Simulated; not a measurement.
Computed with PBE0-D3(BJ)/def2-TZVP // B3LYP-D3(BJ)/def2-SVP. Gas-phase values, no solvent. One relaxed conformer stands for a flexible species; it need not be the lowest.  In the def2 sets, heavy atoms carry core potentials.

Reference species (SMILES): `[CH3][Sb]([OH])[OH]` (O–Sb–O–H torsion -90°, O–Sb–O–H torsion -51°) (neutral, multiplicity 1).

```yaml
vertical ionisation energy (Delta-SCF): 9.42 eV
LUMO: -0.73 eV
HOMO–LUMO gap: 6.62 eV
HOMO: -7.36 eV
```

After one change: the vertical ionisation energy (Delta-SCF) falls by 0.51 eV; the LUMO falls by 0.03 eV; the HOMO–LUMO gap decreases by 0.30 eV; the HOMO rises by 0.27 eV.

**Question.** Name the change that produced these shifts. The new species is one of these.
(A) `CCC[CH2][Sb]([OH])[OH]`
(B) `C=C[CH2][Sb]([OH])[OH]`
(C) `[OH][Sb]([OH])[c]1ccccc1`
(D) `[OH][Sb]([OH])[CH]1CCCC1`

**Answer.** A, `CCC[CH2][Sb]([OH])[OH]`
